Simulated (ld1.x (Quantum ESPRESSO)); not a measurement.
# Scattering properties, PAW potential for U

uranium (U), PAW, made with ld1.x (Quantum ESPRESSO) 7.5 (LDA (PZ), scalar-relativistic). Core [Xe] 4f14 5d10, reference 5f3 6s2 6p6 6d1 7s1 7p0 (charge +1). Waves: 6s (bound): rcut 1.85, rcutus 2.30 bohr; 7s (bound): rcut 1.85, rcutus 2.30 bohr; 6p (bound): rcut 2.45, rcutus 3.35 bohr; 7p (bound, empty): rcut 2.45, rcutus 3.35 bohr; 6d (bound): rcut 3.15, rcutus 4.20 bohr; 6d channel at -0.2 Ry: rcut 3.15, rcutus 4.20 bohr; 5f (bound): rcut 1.35, rcutus 1.70 bohr; 5f channel at -0.1 Ry: rcut 1.35, rcutus 1.70 bohr. Local part: all-electron potential smoothed inside 2.25 bohr (lloc = -2). Core correction: a·sin(br)/r model core, default radius (core density twice the valence density). Augmentation charge: BESSEL, radius 1.00 bohr.

The phase is arctan(r·u′/u) with u = r·R(r), unwrapped; energies in Ry, scanned from -6 to 5 Ry. A pole is an energy at which the radial function vanishes at the test radius. The pseudo phase is shifted by a multiple of π to meet the all-electron one at the reference energy, and phase errors are pseudo minus all-electron; the curves can meet again beyond the range given. Levels narrower than the energy grid can be missing from the lists of poles.

Question: For each channel, where are the poles, and over which energies does the pseudopotential scatter like the atom?

Answer:

| channel | radius (bohr) | reference energy (Ry) | poles, all-electron | poles, pseudo | unbroken range about the reference energy with phases within 0.05 rad | phase error 1 Ry above the reference energy (rad) |
| --- | --- | --- | --- | --- | --- | --- |
| s | 4.52 | -0.70 | -0.29, 2.67 | -0.29, 2.28, 4.65 | below 0.7 | -0.005 |
| d | 4.52 | -0.60 | -0.44, 1.77 | -1.84, -0.45, 0.92 | -1.5 to 0.2 | -0.865 |
| f | 4.52 | -0.70 | -0.69, 1.12, 3.81 | -0.69, 1.12, 3.83 | the whole range | -0.000 |

The ghost test of this file was not conclusive. Its overlap operator is not positive definite in a basis up to 400 Ry (lowest eigenvalue p -0.08, d -1.27), so the file is unfit for use: the generalised eigenproblem breaks down once the basis is large enough, and its test numbers describe a broken file.

Phases in the s channel:

| E (Ry) | all-electron | pseudo |
| --- | --- | --- |
| -6.00 | 1.474 | 1.474 |
| -5.48 | 1.469 | 1.469 |
| -4.96 | 1.462 | 1.462 |
| -4.44 | 1.455 | 1.455 |
| -3.92 | 1.447 | 1.447 |
| -3.40 | 1.433 | 1.433 |
| -2.88 | 1.417 | 1.417 |
| -2.36 | 1.391 | 1.391 |
| -1.84 | 1.345 | 1.345 |
| -1.32 | 1.225 | 1.225 |
| -0.80 | -0.387 | -0.388 |
| -0.28 | -1.576 | -1.577 |
| 0.24 | -1.749 | -1.753 |
| 0.76 | -2.121 | -2.187 |
| 1.28 | -4.210 | -4.326 |
| 1.80 | -4.577 | -4.619 |
| 2.32 | -4.673 | -4.719 |
| 2.84 | -4.729 | -4.822 |
| 3.36 | -4.781 | -5.906 |
| 3.88 | -4.860 | -7.731 |
| 4.40 | -5.123 | -7.829 |
| 4.92 | -7.310 | -7.878 |

Timing: the calculation behind this took 1.7 s of wall time on one thread (processor not recorded).
